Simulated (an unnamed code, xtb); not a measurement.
# C3H5Na: which of two structures lies lower

Structure I is `C/C=[CH]\[Na]`, a singlet and structure II is a singlet given by its coordinates. Both are isolated molecules in the gas phase, relaxed with PBE0-D3(BJ)/def2-SVP.

I (Å):

```xyz
9

C    -0.7806    1.6672    0.5743
C     0.0844    1.0074   -0.4612
C     0.6910   -0.1863   -0.3509
Na    0.4802   -1.4567    1.5391
H    -0.8724    1.0407    1.4811
H    -0.3777    2.6469    0.8887
H    -1.8026    1.8591    0.2003
H     0.1905    1.6180   -1.3795
H     1.2767   -0.4640   -1.2455
```

II (Å):

```yaml
atoms:
  - { symbol: C, position_ang: [-1.2284, 1.3120, 0.5820] }
  - { symbol: C, position_ang: [-0.3528, 0.3879, -0.0023] }
  - { symbol: C, position_ang: [0.9028, 0.6027, -0.5850] }
  - { symbol: Na, position_ang: [0.9426, 1.3698, 1.7657] }
  - { symbol: H, position_ang: [-1.1533, 2.3749, 0.3059] }
  - { symbol: H, position_ang: [-2.2073, 0.9842, 0.9379] }
  - { symbol: H, position_ang: [-0.6322, -0.6701, 0.1306] }
  - { symbol: H, position_ang: [1.4332, -0.2276, -1.0559] }
  - { symbol: H, position_ang: [1.1584, 1.6054, -0.9603] }
```

Close contacts (Å): C1–C2 1.40, C1–Na4 2.47, C2–C3 1.40, C2–Na4 2.40, C3–Na4 2.47, C1–H5 1.10, C1–H6 1.09, C2–H7 1.10, C3–H8 1.09, C3–H9 1.10.

Energies in hartree; the thermal terms are from PBE0-D3(BJ)/def2-SVP harmonic frequencies (ideal gas, rigid rotor, one conformer each, 298.15 K, 1 atm) and include the zero-point energy:

|  | I | II |
| --- | --- | --- |
| E, CCSD(T)/def2-TZVP | −279.074576 | −279.088116 |
| zero-point energy | 0.067577 | 0.067189 |
| H(298 K) − E | 0.074128 | 0.073415 |
| G(298 K) − E | 0.038770 | 0.039552 |

Task: Work out ΔE, ΔE₀, ΔH and ΔG for I → II in kJ/mol (1 Eh = 2625.50 kJ/mol) and the equilibrium ratio [II]/[I].

Result: 1. ΔE = −279.088116 − (−279.074576) = −0.013540 Eh = −35.55 kJ/mol.
2. ΔE₀ = ΔE + ΔZPE = −0.013540 + (−0.000388) Eh = −36.57 kJ/mol.
3. ΔH = ΔE + (−0.000713) Eh = −37.42 kJ/mol.
4. ΔG = ΔE + (+0.000782) Eh = −33.50 kJ/mol, so ΔS = (ΔH − ΔG)/T = −13.2 J/(mol K).
5. kT = 0.9442 mEh, so K = [II]/[I] = exp(−ΔG/kT) = exp(+13.51) ≈ 7.4 × 10^5.

Structure II is favoured at this temperature. An error of 4 kJ/mol in ΔG would change K by a factor of 5. Mirror images and further conformers aren't counted.

Other levels gave ΔE = −45.8 (PBE0-D3(BJ)/def2-SVP); −33.3 (HF/def2-TZVP); −44.7 (MP2/def2-TZVP) kJ/mol. The correlated steps freeze 4 core orbitals; the last core shell of Na is correlated, in a basis made for valence electrons. Programs: unnamed code.
